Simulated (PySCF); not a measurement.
## Assigning NMR signals

Atom-mapped SMILES (the numbers label the heavy atoms): `[CH3:1][C:2](=[O:3])/[C:4](=[CH:5]/[O:6][SiH3:7])[C@@H:8]([CH3:9])[Cl:10]` (H(Xn): hydrogen on atom n).

Computed data (PySCF): PBE0/pcSseg-1 with gauge-including orbitals, structure optimised with GFN2-xTB. Non-relativistic, fast rotation and ring inversion assumed for equivalent nuclei, one conformer, no solvent.

Referencing at the same level of theory: 13C (186.93 ppm) and 1H (31.72 ppm) against TMS.

**Question.** Assign these signals to the numbered atoms. 13C{1H} NMR (computed): δ 195.9 (C), 163.8 (CH), 137.2 (C), 54.5 (CH), 26.3 (CH3), 24.8 (CH3).

**Answer.** 
195.9 → C2, ketone carbonyl carbon: low-lying n→π* states of the double bond to the heteroatom give a large paramagnetic term (-254 ppm)
163.8 → C5, alkene carbon bearing oxygen: an sp2 carbon further deshielded by the attached heteroatom
137.2 → C4, β carbon of an enol-ether or enamine type C=C
54.5 → C8, allylic sp3 CH bonded to Cl: deshielded by the electronegative neighbour
26.3 → C1, methyl carbon α to a carbonyl: α to the electron-withdrawing carbonyl group
24.8 → C9, methyl carbon: aliphatic region, no heteroatom directly attached

C1 and C9 lie closer than the usual error of such a calculation, so a measured spectrum could show them in the other order.

**Question.** Assign these signals to the numbered atoms. 1H NMR (600 MHz, computed): δ 7.41 (s, 1H), 5.54 (q, 1H), 5.18 (s, 3H), 2.25 (s, 3H), 1.63 (d, 3H).

**Answer.** 
| δ (ppm) | atoms | environment | reason |
| --- | --- | --- | --- |
| 7.41 | H(C5) | hydrogen on an alkene carbon bearing oxygen | attached to an sp2 carbon and in the plane of the double bond |
| 5.54 | H(C8) | hydrogen on an allylic sp3 CH bonded to Cl | its carbon carries Cl, an electronegative neighbour |
| 5.18 | H(Si7) | hydrogen on a silicon bonded to O | – |
| 2.25 | H(C1) | hydrogen on a methyl carbon α to a carbonyl | α to C=O |
| 1.63 | H(C9) | hydrogen on a methyl carbon | – |

Carbons that carry Cl, above all several Cl atoms, come out too deshielded, partly because spin–orbit coupling is missing. Shifts are as computed. Against solution values, carbons near 30 ppm lie about +3 ppm off and those near 130 ppm about +5 ppm; carbons on Cl a further +6 ppm. Of 1211 compounds with measured shifts, 218 miss one by over three times the rms of a fit or turn the order of signals round; such compounds aren't used in these exercises. Multiplicities follow the n + 1 count of equivalent neighbours, as no J values were calculated; m marks all less simple cases, F and P coupling included.

The PBE0/pcSseg-1 NMR shielding run behind this (21 atoms in its input) took 2.8 min on one thread of Intel Xeon at 2.5 GHz, with a peak memory of 1.1 GiB. The host was shared, so the time is rough.
